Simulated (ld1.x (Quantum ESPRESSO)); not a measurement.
# What one change does to a pseudopotential (At, TM)

At (Z = 85), norm-conserving Troullier–Martins (Kleinman–Bylander form), made with ld1.x (Quantum ESPRESSO) 7.5 (PBE, fully relativistic). Core [Xe] 4f14 5d10, reference 6s2 6p4 (charge +1). Waves: 6p (bound): rc 1.80 bohr; 6d channel at 0.3 Ry: rc 1.65 bohr; 6s (bound): rc 1.40 bohr. Local part: the s channel. Core correction: none.

Open shells are filled in proportion to 2j + 1 (rel_dist='average').

Change: core correction a·sin(br)/r model core inside 1.34 bohr.

Cutoffs: the cutoffs (Ry, on a coarse ladder) from which the occupation-weighted sum of valence levels, in a spherical-Bessel basis at the reference potential, stays within 10 and 1 mRy of its value at 400 Ry; they do not see the model core or the augmentation charge, which bear on the density cutoff. Errors are all-electron minus pseudo energies relative to the spin-unpolarised reference configuration.

Question: What does the change do?

Answer: The potential gets neither clearly harder nor softer (70 Ry and 180 Ry → 70 Ry and 180 Ry); both files keep a bound ghost (d); of the 7 tests that both files solve, the error grows in 6 and shrinks in 1 by more than 15 % and 0.3 meV (median size 3.8 → 20.9 meV). A model core, the more so a compact one, raises the density cutoff, which this test does not measure.

```tsv
quantity	base	changed
cutoff, loose	70 Ry	70 Ry
cutoff, tight	180 Ry	180 Ry
bound ghosts	d3/2, d5/2	d3/2, d5/2
error for 6s2 6p5, meV [ΔE -10.70 eV]	+0.7	-2.8
error for 6s2 6p3, meV [ΔE 18.93 eV]	-0.1	-9.4
error for 6s2 6p2, meV [ΔE 46.83 eV]	+3.8	-57
error for 6s2 6p5.3, meV [ΔE -12.44 eV]	+1.4	-3.8
error for 6s1 6p6, meV [ΔE 1.81 eV]	+29	-21
error for 6s1 6p5, meV [ΔE 13.18 eV]	+23	-28
error for 6s2 6p1, meV [ΔE 84.25 eV]	+42	-186
s: phases at 1.94 bohr within 0.05 rad from the reference energy up to (Ry; the scan ends near 5)	-0.3	-0.3
p1/2: phases at 1.94 bohr within 0.05 rad from the reference energy up to (Ry; the scan ends near 5)	to the end of the scan	to the end of the scan
p3/2: phases at 1.94 bohr within 0.05 rad from the reference energy up to (Ry; the scan ends near 5)	to the end of the scan	to the end of the scan
d3/2: phases at 1.94 bohr within 0.05 rad from the reference energy up to (Ry; the scan ends near 5)	1.9	1.9
d5/2: phases at 1.94 bohr within 0.05 rad from the reference energy up to (Ry; the scan ends near 5)	2.0	2.0
```

 A true bound ghost makes a file unfit for plane-wave use even where its test errors are small: the radial tests pick states by their node count and pass the ghost by.

Of two timed runs behind this, the shorter needed 2.1 s of wall time and the longer 2.2 s, on one thread (processor not recorded).
